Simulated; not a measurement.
Born–Oppenheimer molecular dynamics of CHF₂NSi (6 atoms, charge 0, multiplicity 1). It starts at the highest image of a converged band. Of that band: Neighbouring images differ by up to 3.0 eV, so the band resolves the path poorly. A vibrational analysis at the climbing image gives one clearly imaginary mode, 1141i cm⁻¹: a first-order saddle point.

Computed with an electronic-structure code, RKS B3LYP-D4/cc-pVDZ.

| Quantity | Value |
| --- | --- |
| ensemble | NVE (velocity Verlet) |
| time step | 0.5 fs |
| steps asked | 200 |
| starting velocities drawn for | 100 K |
| seed | 7505 |

Frames 0.5 fs apart, positions in Å, forces in eV/Å.

Velocities at 35.0 fs (Å/ps):

```
N -0.72 10.10 -9.84
C 0.26 15.75 1.34
Si 1.37 -15.53 4.02
F -1.35 5.20 2.78
F -0.23 2.07 5.40
H -1.56 -32.42 -145.51
```

```xyz
6
Properties=species:S:1:pos:R:3:forces:R:3 time_fs=35.0 energy_less_start_eV=-1.857 T=3689
N 0.317 -1.899 1.004 0.12 -0.97 0.35
C 0.061 -0.948 0.398 -0.01 0.17 0.66
Si -0.099 0.739 -0.170 -0.50 5.76 -3.23
F -1.410 0.932 -1.171 -0.03 -1.17 0.49
F 1.147 1.062 -1.216 0.19 -1.04 0.45
H -0.208 2.478 0.102 0.23 -2.74 1.29
6
Properties=species:S:1:pos:R:3:forces:R:3 time_fs=35.5 energy_less_start_eV=-1.746 T=3475
N 0.317 -1.894 0.999 0.14 -1.03 0.39
C 0.061 -0.940 0.399 0.00 -0.15 0.75
Si -0.098 0.732 -0.169 -0.58 6.14 -3.56
F -1.411 0.934 -1.169 -0.06 -1.29 0.46
F 1.147 1.063 -1.213 0.27 -1.13 0.39
H -0.209 2.458 0.031 0.23 -2.54 1.57
6
Properties=species:S:1:pos:R:3:forces:R:3 time_fs=36.0 energy_less_start_eV=-1.631 T=3252
N 0.317 -1.889 0.994 0.15 -1.08 0.42
C 0.061 -0.932 0.400 0.02 -0.48 0.84
Si -0.097 0.725 -0.167 -0.65 6.47 -3.86
F -1.411 0.937 -1.168 -0.11 -1.40 0.43
F 1.147 1.064 -1.210 0.36 -1.23 0.33
H -0.209 2.433 -0.036 0.22 -2.28 1.85
6
Properties=species:S:1:pos:R:3:forces:R:3 time_fs=36.5 energy_less_start_eV=-1.511 T=3020
N 0.316 -1.885 0.989 0.16 -1.12 0.45
C 0.061 -0.924 0.401 0.04 -0.82 0.94
Si -0.097 0.718 -0.166 -0.71 6.74 -4.13
F -1.412 0.939 -1.166 -0.17 -1.51 0.38
F 1.147 1.065 -1.207 0.47 -1.32 0.25
H -0.208 2.402 -0.100 0.21 -1.97 2.11
6
Properties=species:S:1:pos:R:3:forces:R:3 time_fs=37.0 energy_less_start_eV=-1.386 T=2777
N 0.316 -1.880 0.985 0.17 -1.16 0.48
C 0.061 -0.917 0.402 0.06 -1.16 1.05
Si -0.096 0.713 -0.165 -0.76 6.93 -4.35
F -1.413 0.941 -1.165 -0.25 -1.62 0.32
F 1.147 1.065 -1.204 0.59 -1.40 0.16
H -0.207 2.366 -0.158 0.19 -1.59 2.35
6
Properties=species:S:1:pos:R:3:forces:R:3 time_fs=37.5 energy_less_start_eV=-1.254 T=2522
N 0.316 -1.876 0.980 0.19 -1.20 0.51
C 0.061 -0.909 0.404 0.08 -1.48 1.14
Si -0.096 0.707 -0.164 -0.81 7.05 -4.53
F -1.414 0.943 -1.163 -0.34 -1.73 0.25
F 1.147 1.065 -1.202 0.71 -1.48 0.06
H -0.206 2.326 -0.210 0.17 -1.16 2.58
6
Properties=species:S:1:pos:R:3:forces:R:3 time_fs=38.0 energy_less_start_eV=-1.117 T=2256
N 0.316 -1.872 0.976 0.20 -1.26 0.55
C 0.061 -0.902 0.405 0.10 -1.77 1.22
Si -0.096 0.703 -0.164 -0.84 7.07 -4.65
F -1.414 0.944 -1.162 -0.45 -1.82 0.16
F 1.147 1.066 -1.199 0.85 -1.56 -0.05
H -0.204 2.284 -0.256 0.14 -0.65 2.77
6
Properties=species:S:1:pos:R:3:forces:R:3 time_fs=38.5 energy_less_start_eV=-0.973 T=1979
N 0.315 -1.868 0.971 0.22 -1.33 0.59
C 0.062 -0.896 0.407 0.11 -2.03 1.29
Si -0.095 0.699 -0.165 -0.87 6.97 -4.72
F -1.415 0.945 -1.160 -0.56 -1.91 0.07
F 1.148 1.065 -1.196 1.00 -1.63 -0.17
H -0.201 2.240 -0.296 0.10 -0.08 2.94
6
Properties=species:S:1:pos:R:3:forces:R:3 time_fs=39.0 energy_less_start_eV=-0.825 T=1692
N 0.315 -1.865 0.967 0.25 -1.42 0.65
C 0.062 -0.889 0.409 0.11 -2.23 1.33
Si -0.095 0.695 -0.165 -0.89 6.76 -4.74
F -1.416 0.947 -1.158 -0.68 -1.99 -0.02
F 1.148 1.065 -1.193 1.15 -1.69 -0.29
H -0.199 2.196 -0.328 0.06 0.57 3.07
6
Properties=species:S:1:pos:R:3:forces:R:3 time_fs=39.5 energy_less_start_eV=-0.675 T=1403
N 0.315 -1.861 0.963 0.28 -1.54 0.71
C 0.062 -0.884 0.412 0.10 -2.37 1.36
Si -0.095 0.692 -0.166 -0.89 6.43 -4.70
F -1.417 0.947 -1.157 -0.79 -2.07 -0.12
F 1.149 1.065 -1.190 1.29 -1.74 -0.41
H -0.196 2.154 -0.353 0.01 1.29 3.16
6
Properties=species:S:1:pos:R:3:forces:R:3 time_fs=40.0 energy_less_start_eV=-0.529 T=1121
N 0.315 -1.858 0.959 0.32 -1.68 0.79
C 0.062 -0.878 0.414 0.08 -2.44 1.36
Si -0.095 0.690 -0.168 -0.89 5.99 -4.63
F -1.418 0.948 -1.155 -0.90 -2.13 -0.21
F 1.149 1.064 -1.188 1.43 -1.79 -0.53
H -0.194 2.114 -0.371 -0.04 2.04 3.22
6
Properties=species:S:1:pos:R:3:forces:R:3 time_fs=40.5 energy_less_start_eV=-0.397 T=867
N 0.315 -1.856 0.955 0.36 -1.84 0.88
C 0.063 -0.873 0.417 0.05 -2.45 1.33
Si -0.095 0.688 -0.170 -0.88 5.49 -4.54
F -1.419 0.948 -1.153 -1.00 -2.18 -0.30
F 1.150 1.063 -1.185 1.55 -1.82 -0.64
H -0.191 2.079 -0.381 -0.09 2.80 3.25
```

Of the whole run (100 fs, mean temperature of the second half 3123 K): The conserved energy stayed within 0.73 meV per atom of its start (net change -0.64 meV per atom), so the integration is sound. The system heated up, since it started high on the potential surface and ran downhill. A run of 0.1 ps of so small a system gives no equilibrium averages. The orbitals stay closed-shell, which can raise the energy where a bond breaks towards radicals; this wasn't checked here.

Run time: 9.7 min on 1 thread of Arm Neoverse V1, on a shared host, peak memory 0.14 GiB.
